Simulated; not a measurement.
Sg3.1+, configuration [Hg] 5f14 6p(1/2: 2, 3/2: 3.9) 6d3 (fractional occupations, a model configuration). Method: Dirac Kohn-Sham, PBEsol, spin-unpolarised, spherical densities, point nucleus; open shells fill j = l - 1/2 first; computed with a radial shooting solver on a logarithmic mesh with Libxc functionals.

Normalised radial functions P(r) = r R(r) (large component), r in bohr:

r,5d5/2
0.0008666,0.0000
0.001175,0.0001
0.001579,0.0001
0.00214,0.0003
0.0029,0.0007
0.003931,0.0015
0.005327,0.0035
0.00722,0.0079
0.009785,0.0174
0.01326,0.0372
0.01783,0.0750
0.02416,0.1455
0.03275,0.2606
0.04438,0.4171
0.06015,0.5654
0.08152,0.5816
0.1105,0.3080
0.1497,-0.2657
0.2013,-0.7738
0.2728,-0.6683
0.3698,0.2251
0.5011,1.1977
0.6792,1.4007
0.9204,0.8958
1.247,0.3433
1.691,0.0765
2.273,0.0094
3.081,0.0005
4.175,0.0000
5.658,0.0000

5d5/2: eigenvalue -212.07 eV, 2 radial nodes at r = 0.132, 0.347 bohr, <r> = 0.674 bohr, 90 % of the charge inside 0.976 bohr.

Cost: the run behind this took 0.22 s (wall time) on one thread (processor not recorded).
